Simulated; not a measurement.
One change: `CCB(N)Br` becomes `CCB(O)Br`.

PBE0-D4/def2-TZVP geometries, multiplicity 1. Each molecule was computed in one conformer, which needn't be the lowest.

Scalar relativity is left out up to krypton. Spin–orbit coupling is left out; it splits and shifts lone-pair levels of the heavy atoms by tenths of an eV.

| property | `CCB(N)Br` |
| --- | --- |
| HOMO energy (ωB97M-V/def2-TZVPP) / eV | -10.12 |
| LUMO energy (ωB97M-V/def2-TZVPP) / eV | 1.97 |
| zero-point energy (PBE0-D4/def2-TZVP) / kJ/mol | 257.9 |
| size of the dipole moment (ωB97M-V/def2-TZVPP) / D | 2.79 |
| HOMO–LUMO gap (PBE0/def2-TZVPP) / eV | 8.24 |
| HOMO energy (PBE0/def2-TZVPP) / eV | -7.87 |

Q: What does the change do to each property? (An estimate is asked.)

A: Computed: 
| property | `CCB(O)Br` | shift |
| --- | --- | --- |
| HOMO energy (ωB97M-V/def2-TZVPP) / eV | -10.31 | -0.19 |
| LUMO energy (ωB97M-V/def2-TZVPP) / eV | 1.72 | -0.25 |
| zero-point energy (PBE0-D4/def2-TZVP) / kJ/mol | 224.5 | -33.4 |
| size of the dipole moment (ωB97M-V/def2-TZVPP) / D | 3.07 | 0.28 |
| HOMO–LUMO gap (PBE0/def2-TZVPP) / eV | 7.95 | -0.29 |
| HOMO energy (PBE0/def2-TZVPP) / eV | -8.05 | -0.18 |

With PBE0 the HOMO falls by 0.18 eV and the LUMO falls by 0.48 eV, so the gap narrows by about 0.30 eV. PBE moves the HOMO by -0.18 eV and ωB97M-V by -0.19 eV. The zero-point energy changes by -33.4 kJ/mol with -3 modes. Dipoles are sizes alone; their direction can turn.

Positive LUMOs are unbound, so they and the gaps depend on the basis.

Wall times of runs on species here (11 to 12 atoms): PBE0-D4/def2-TZVPP single point (2 runs), 3 to 4.1 s each; B97M-V/def2-TZVPP single point (2 runs), 9 to 13 s each; wB97M-V/def2-TZVPP single point (2 runs), 11 to 15 s each; PBE0-D4/def2-TZVP relaxation (2 runs), 35 to 50 s each; PBE0-D4/def2-TZVP vibrational analysis (2 runs), 2.5 to 2.9 min each. They ran on 4 threads of Arm Neoverse V2. The hosts were shared, so the times are rough. The program was a development build.
